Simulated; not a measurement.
Results at the PBE0-D4/def2-TZVP geometry: HOMO energy (B3LYP/def2-TZVPP) -6.29 eV; LUMO energy (B3LYP/def2-TZVPP) -0.68 eV; HOMO–LUMO gap (PBE/def2-TZVPP) 3.87 eV.

Each molecule was computed in one conformer, which needn't be the lowest.

Problem. Which molecule gave them?
A. `c1ccc2c(c1)CCCO2`
B. `CC(C)CS`
C. `NC1CCCC1`
D. `C=COCc1ccccc1`

Solution. D. The others give `CC(C)CS`: -6.51, 0.25, 5.14; `NC1CCCC1`: -6.46, 0.74, 5.50; `c1ccc2c(c1)CCCO2`: -6.02, -0.32, 4.16.

B3LYP here is the variant with VWN-RPA as its local correlation; programs differ in this.

Wall-clock times of runs on species here: PBE0-D4/def2-TZVP relaxation (4 runs), 20 to 33 s each. They ran on one NVIDIA H100 GPU, with 2 to 6 threads of AMD EPYC 7R13 (where recorded). Some shared hosts and GPUs; development build.
